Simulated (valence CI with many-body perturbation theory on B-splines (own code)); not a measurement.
Results of a calculation; reference values are marked as such.
## Run record, Md LXXIX

Level of theory: configuration interaction combined with many-body perturbation theory (CI+MBPT): five valence electrons over a frozen Dirac-Fock core [Ar], radial functions for each j: 7 s, 7 p, 8 d, 6 f, 4 g, 1 h, with the one-electron correlation potential Σ1 (screened to all orders), the two-electron term Σ2, the three-electron term Σ3, Breit, model QED; selected single and double excitations, second order for the rest (own B-spline code, finite nucleus).

Command, and the settings that its task file holds:

```sh
python run_cv.py task.json out
```

```
atom Md  Z=101  mass_number=258  rms_radius_fm=5.8921
core [Ar]
valence 3d5
avg = 1
basis = M
breit = 1
cap = 40000
capref = 1200
cscale = 1
de = 0.0
dress = 0
eps = 2e-08
h = 0.27
hh = 1
l2 = 3
lcore = 6
maxit = 60
n2 = 5
natural = 1
nlev = 45
nno = [4, 4, 5, 4, 3, 1]
nroot = 26
nsp = [3, 3, 3, 2, 1, 0]
pt2 = 1
qed = 1
rpa = 1
s1 = 1
s2 = 1
s3 = 1
screen = 1
tol = 2e-05
```

(1) Roughly how long does this run take on one core of Arm Neoverse V1, and how much memory?

Log. The first blocks belong to the next ion, which gives the ionisation energy. Fields: 2J, parity (1 odd), roots, reference size, generating configurations, candidates as configurations/state functions, variational space P, stored matrix elements, Davidson steps; e2 is the range of second-order energies in hartree. The first line gives the box (bohr), its intervals, the orbitals and the steps of their self-consistent field. Window is the range of levels sought, series limit the energy at which the first omitted orbital would enter, core excitation an estimate of the first excitation out of the core, left out the lowest levels not solved, and shifts from estimates the range by which levels moved from their first estimate, all in cm⁻¹.

```
rmax 1.5 intervals 54 orbitals 59 references ['3d5', '3d4 4s', '3d4 4p'] scf 3 t 0.8
2J=0 par=0 roots 2 ref 17 generators 3 cand 2409/4463 P 1549/2844 nnz 1.6e+06 it 4
2J=0 par=0 roots 2 ref 17 generators 4 cand 873/1636 P 1917/3620 nnz 2.6e+06 it 3
   second order: generators 4 cand 505/860 e2 -0.00001 -0.00000
reference levels 902, estimated 10, window 2897538 1/cm; series limit 63255140, core excitation 3861974
2J=5 par=0 roots 3 ref 81 generators 3 cand 3212/42516 P 747/7989 nnz 1.7e+07 it 5
2J=5 par=0 roots 3 ref 81 generators 4 cand 2724/37103 P 1834/23283 nnz 1.2e+08 it 8
   second order: generators 5 cand 3319/66775 e2 -0.00021 -0.00007
2J=11 par=0 roots 1 ref 35 generators 1 cand 2050/27733 P 732/7997 nnz 1.7e+07 it 4
2J=11 par=0 roots 1 ref 35 generators 3 cand 2408/28257 P 1711/20502 nnz 1e+08 it 5
   second order: generators 3 cand 1429/15752 e2 -0.00005 -0.00005
2J=7 par=0 roots 2 ref 72 generators 2 cand 3239/45043 P 579/7996 nnz 1.7e+07 it 4
2J=7 par=0 roots 2 ref 72 generators 3 cand 2838/39612 P 1591/23043 nnz 1.3e+08 it 5
   second order: generators 3 cand 1826/24565 e2 -0.00018 -0.00017
2J=3 par=0 roots 2 ref 67 generators 2 cand 3195/32872 P 776/7996 nnz 1.6e+07 it 4
2J=3 par=0 roots 2 ref 67 generators 3 cand 2665/27431 P 1947/22533 nnz 1.1e+08 it 5
   second order: generators 4 cand 3176/57738 e2 -0.00006 -0.00004
2J=9 par=0 roots 1 ref 56 generators 2 cand 3120/41471 P 596/8000 nnz 1.8e+07 it 4
2J=9 par=0 roots 1 ref 56 generators 2 cand 2723/36023 P 1555/22543 nnz 1.2e+08 it 5
   second order: generators 3 cand 1764/21480 e2 -0.00012 -0.00012
2J=1 par=0 roots 1 ref 39 generators 2 cand 2874/17003 P 1278/8000 nnz 1.5e+07 it 4
2J=1 par=0 roots 1 ref 39 generators 2 cand 2024/11539 P 1981/13055 nnz 3.9e+07 it 4
   second order: generators 2 cand 1321/6484 e2 -0.00003 -0.00003
left out: unestimated 4770930, estimated none, shifts from estimates -424 to 106
operators 1.2
```

The Davidson iterations converged.

The last digits are not significant, and no measured levels were compared; by estimate large intervals hold to a few tenths of a per cent, small ones and those within an open d or f shell to about a per cent. Only levels of the ground parity were solved; by the run's estimate the other parity begins above the list, which can be wrong where configurations are misplaced.

```
Valence energy                            : -2035.475 hartree
Ionisation energy                         : 10407 eV (NIST: 10410 ± 120 eV (theoretical))
Reference configurations for the orbitals : 3d5, 3d4 4s, 3d4 4p
Radial orbitals                           : 59
Box radius                                : 1.451 bohr
Largest variational space                 : 23283
Lowest levels                             : (3d3/2^4 3d5/2) J=5/2 0.00, (3d3/2^3 3d5/2^2) J=5/2 [a] 289.61, (3d3/2^3 3d5/2^2) J=11/2 303.85, (3d3/2^3 3d5/2^2) J=7/2 [a] 304.46, (3d3/2^3 3d5/2^2) J=3/2 [a] 309.22, (3d3/2^3 3d5/2^2) J=9/2 314.58, (3d3/2^3 3d5/2^2) J=5/2 [b] 322.01, (3d3/2^3 3d5/2^2) J=7/2 [b] 327.72, (3d3/2^3 3d5/2^2) J=1/2 331.87, (3d3/2^3 3d5/2^2) J=3/2 [b] 359.25 eV
```

Levels are named by their leading jj configuration (3d3/2^4 stands for four electrons in 3d with j = 3/2), which in mixed levels can hold well under half, so a name can repeat and another be missing. Letters in brackets count levels of one name in rising energy.

## Answers

(1) 72 s on 1 thread of Arm Neoverse V1, with other jobs on the host, peak memory 1.1 GiB.
